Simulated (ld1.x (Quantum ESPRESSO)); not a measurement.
## Pseudopotential generation for U (Z = 92): TM, PBE, non-relativistic.

The input file (ld1.x (Quantum ESPRESSO) 7.5):

```
&input
   title='U', zed=92., rel=0, dft='PBE', iswitch=3,
   config='[Rn] 5f3 6d1 7s2 7p0',
   nld=4, rlderiv=4.40, eminld=-5.0, emaxld=5.0, deld=0.02
 /
 &inputp
   pseudotype=2, tm=.true., lloc=0,
   nlcc=.false.,
   file_pseudopw='U.UPF', file_wfcaegen='ae.wfc', file_wfcncgen='nc.wfc', file_beta='beta', file_chi='chi'
 /
4
6P  2  1   6.00   0.00  1.95  1.95  0.0
6D  3  2   1.00   0.00  4.05  4.05  0.0
5F  4  3   3.00   0.00  1.65  1.65  0.0
6S  1  0   2.00   0.00  1.75  1.75  0.0
 &test
   configts(1)='5f3 6s2 6p6 6d1 7s2 7p0'
 /
```

Command:

```bash
ld1.x < U.in > U.out
```

The program printed (shortened: banner, matrices, multipoles, cross overlaps and the repeated all-electron block are left out):

```
[... start of the log left out ...]
     Message from routine run_pseudo:
     Warning: convergence not achieved
     Computing logarithmic derivative in   4.41267
     Computing the partial wave expansion
       no projector for channel:   0
     R is outside the sphere for l=    1 j= 0.00
     R is outside the sphere for l=    2 j= 0.00
     R is outside the sphere for l=    3 j= 0.00

     ---------------------- Testing the pseudopotential ----------------------

     U

     atomic number is 92.00   valence charge is 14.00
     dft =PBE   lsd =0 sic =0 latt =0  beta=0.20 tr2=1.0E-14
     mesh =1291 r(mesh) =  99.80432 xmin = -7.00 dx = 0.01250

     n l     nl             e AE (Ry)        e PS (Ry)    De AE-PS (Ry)
     4 3     5F   1( 3.00)       -0.72255       -0.00000       -0.72255  !
     1 0     6S   1( 2.00)       -2.64160       -0.00000       -2.64160  !
     2 1     6P   1( 6.00)       -1.63737       -0.00000       -1.63737  !
     3 2     6D   1( 1.00)       -0.27654       -0.00000       -0.27654  !
     2 0     7S   1( 2.00)       -0.25241       -0.00000       -0.25241  !
     3 1     7P   1( 0.00)       -0.10466       -0.13606        0.03140  !

     eps = 3.2E+00  iter =201

     Etot =  -51336.835705 Ry,  -25668.417852 Ha, -698473.232504 eV
     Etotps =    -1.517193 Ry,      -0.758597 Ha,     -20.642466 eV

     Ekin =      21.314865 Ry,      10.657432 Ha,     290.003508 eV
     Encl =     -23.476707 Ry,     -11.738353 Ha,    -319.416868 eV
     Ehrt =       1.861304 Ry,       0.930652 Ha,      25.324324 eV
     Ecxc =      -1.216655 Ry,      -0.608327 Ha,     -16.553430 eV

     ---------------------- End of pseudopotential test ----------------------
```

The run took about 2.8 s on one core of a shared server CPU.
